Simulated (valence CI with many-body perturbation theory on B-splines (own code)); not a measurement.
**Energy levels of Ds60+**

Method: configuration interaction combined with many-body perturbation theory (CI+MBPT): four valence electrons over a frozen Dirac-Fock core [Kr] 4d10, radial functions for each j: 7 s, 7 p, 7 d, 7 f, 4 g, 2 h, with the one-electron correlation potential Σ1 (screened to all orders), the two-electron term Σ2, the three-electron term Σ3, Breit, model QED; selected single and double excitations, second order for the rest, scaled by the run's own slope (own B-spline code, finite nucleus).

The last digits are not significant, and no measured levels were compared; by estimate large intervals hold to a few tenths of a per cent, small ones and those within an open d or f shell to about a per cent. The list stops below the first excitations out of the core. The start configuration was taken from a lighter ion of the sequence.

Levels 46 to 90 of 107, with energies above the lowest level, (4f5/2^4) J=4. "Leading %" is the weight of the configuration and term that name the level; weights of strongly mixed levels are sums over their largest components and can fall short. In the jj column 3d3/2^4 stands for four electrons in 3d with j = 3/2. Lifetimes count E1, E2, E3, M1 and M2 decay at the calculated energies, and are blank where another channel may lead or the interval is too uncertain; long ones can be off by a factor of two.

```csv
No.,Configuration,Term,J,E (cm⁻¹),Leading %,g,Second component,Lifetime,Leading jj
46,4f4,5D,2,764790,54,1.271,16 % 4f4 1D,1.11 μs,4f5/2^2 4f7/2^2 (96 %)
47,4f4,3H,5,768370,32,1.103,19 % 4f4 3G,,4f5/2^2 4f7/2^2 (92 %)
48,4f4,3G,4,771260,51,0.984,25 % 4f4 3H,2.81 μs,4f5/2^2 4f7/2^2 (98 %)
49,4f4,3F,3,771930,45,1.071,26 % 4f4 3G,1.89 μs,4f5/2^2 4f7/2^2 (95 %)
50,4f4,3G,3,777400,33,1.051,20 % 4f4 5D,,4f5/2^2 4f7/2^2 (96 %)
51,4f4,1L,8,778630,54,1.041,43 % 4f4 3K,,4f5/2^2 4f7/2^2 (99 %)
52,4f4,5D,0,791480,58,,28 % 4f4 1S,714 ns,4f5/2^2 4f7/2^2 (97 %)
53,4f4,3K,7,793340,54,1.061,43 % 4f4 3I,,4f5/2^2 4f7/2^2 (99 %)
54,4f4,3H,5,820840,41,1.000,24 % 4f4 3I,,4f5/2^2 4f7/2^2 (94 %)
55,4f4,1I,6,826370,49,1.023,30 % 4f4 3I,10.3 μs,4f5/2^2 4f7/2^2 (97 %)
56,4f4,3G,3,827220,40,1.007,26 % 4f4 3D,1.58 μs,4f5/2^2 4f7/2^2 (96 %)
57,4f4,3G,4,836470,30,1.035,26 % 4f4 3F,,4f5/2^2 4f7/2^2 (96 %)
58,4f4,3P,2,839330,33,1.099,27 % 4f4 3F,,4f5/2^2 4f7/2^2 (94 %)
59,4f4,3P,1,856560,45,1.079,40 % 4f4 3D,1.40 μs,4f5/2^2 4f7/2^2 (95 %)
60,4f4,3H,4,893860,44,0.966,21 % 4f4 1G,1.46 μs,4f5/2^2 4f7/2^2 (90 %)
61,4f4,3F,2,908800,53,0.990,30 % 4f4 3P,1.08 μs,4f5/2^2 4f7/2^2 (91 %)
62,4f4,3H,6,923540,66,1.130,16 % 4f4 1I,,4f5/2^2 4f7/2^2 (91 %)
63,4f4,3K,7,927900,44,1.068,44 % 4f4 5I,592 ns,4f5/2 4f7/2^3 (98 %)
64,4f4,5I,8,947260,47,1.090,24 % 4f4 1L,837 ns,4f5/2 4f7/2^3 (96 %)
65,4f4,1G,4,959350,40,1.088,32 % 4f4 3F,,4f5/2^2 4f7/2^2 (84 %)
66,4f4,3L,9,991670,74,1.075,26 % 4f4 3M,1.41 μs,4f5/2 4f7/2^3 (100 %)
67,4f4,5F,5,995260,26,1.106,22 % 4f4 3I,641 ns,4f5/2 4f7/2^3 (97 %)
68,4f4,3G,4,995620,34,1.035,27 % 4f4 3H,648 ns,4f5/2 4f7/2^3 (91 %)
69,4f4,3D,1,999820,56,0.691,27 % 4f4 3P,690 ns,4f5/2 4f7/2^3 (99 %)
70,4f4,3F,3,1002200,39,1.189,36 % 4f4 3D,799 ns,4f5/2 4f7/2^3 (99 %)
71,4f4,3F,2,1004100,33,1.271,33 % 4f4 3P,817 ns,4f5/2 4f7/2^3 (93 %)
72,4f4,3H,6,1005800,61,1.124,13 % 4f4 3I,1.08 μs,4f5/2 4f7/2^3 (90 %)
73,4f4,3I,7,1027600,52,1.058,34 % 4f4 1K,1.35 μs,4f5/2 4f7/2^3 (99 %)
74,4f4,3M,10,1031700,60,1.049,40 % 4f4 1N,1.48 μs,4f5/2 4f7/2^3 (98 %)
75,4f4,1D,2,1042300,38,1.074,30 % 4f4 3D,,4f5/2^2 4f7/2^2 (61 %)
76,4f4,1G,4,1044000,44,1.071,22 % 4f4 3F,939 ns,4f5/2 4f7/2^3 (96 %)
77,4f4,3H,5,1051500,31,1.141,24 % 4f4 3G,693 ns,4f5/2 4f7/2^3 (94 %)
78,4f4,3F,3,1054300,39,0.948,36 % 4f4 3G,581 ns,4f5/2 4f7/2^3 (96 %)
79,4f4,3H,6,1059600,27,1.058,25 % 4f4 1I,1.01 μs,4f5/2 4f7/2^3 (97 %)
80,4f4,3G,5,1065200,50,1.082,30 % 4f4 3H,1.07 μs,4f5/2 4f7/2^3 (96 %)
81,4f4,1I,6,1066800,35,1.081,28 % 4f4 3H,1.16 μs,4f5/2 4f7/2^3 (95 %)
82,4f4,3H,4,1074800,30,1.072,29 % 4f4 1G,892 ns,4f5/2 4f7/2^3 (96 %)
83,4f4,1D,2,1079100,57,0.997,17 % 4f4 3F,1.62 μs,4f5/2 4f7/2^3 (74 %)
84,4f4,3F,3,1084700,40,1.172,28 % 4f4 5D,742 ns,4f5/2 4f7/2^3 (97 %)
85,4f4,3K,8,1093800,50,1.051,44 % 4f4 1L,1.42 μs,4f5/2 4f7/2^3 (99 %)
86,4f4,3I,7,1112100,55,1.074,30 % 4f4 3K,1.34 μs,4f5/2 4f7/2^3 (99 %)
87,4f4,3P,0,1114400,66,,34 % 4f4 1S,,4f5/2^2 4f7/2^2 (69 %)
88,4f4,3H,4,1130600,47,0.996,32 % 4f4 3F,944 ns,4f5/2 4f7/2^3 (88 %)
89,4f4,3F,2,1145000,47,1.025,34 % 4f4 3P,768 ns,4f5/2 4f7/2^3 (95 %)
90,4f4,3D,1,1146700,44,1.050,34 % 4f4 3P,571 ns,4f5/2 4f7/2^3 (96 %)
```

Where two levels of one J and parity lie close, their mixing, g and order are uncertain.

Time and hardware: the calculation behind this took 2.1 min on one thread of Intel Xeon at 2.3 GHz. The host was shared with other jobs.
